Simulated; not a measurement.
CdCl2 (SMILES [Cl][Cd][Cl]), singlet, at a GFN2-xTB geometry (strongly bent here, whereas the free molecule is linear, so the energy isn't that of the true shape) (core potentials on Cd).

Here is a job for the program.
Input:
```yaml
crystal:
  periodic: [false, false, false]
  atoms:
    - {symbol: Cd, position_ang: [-0.39671305, 0.18389913, -0.31449633]}
    - {symbol: Cl, position_ang: [1.79622522, 0.09929264, -0.90545355]}
    - {symbol: Cl, position_ang: [-0.67609427, -0.61853724, 1.79344318]}
basis:
  gaussian:
    orbitals: def2-SVP
hamiltonian:
  xc: hf
accuracy: high
```

### Question
Give the number of basis functions at the level HF/def2-SVP run with an electronic-structure code.

### Answer
67

### Question
Predict the total energy from HF/def2-SVP.

### Answer
-1085.6076 Eh
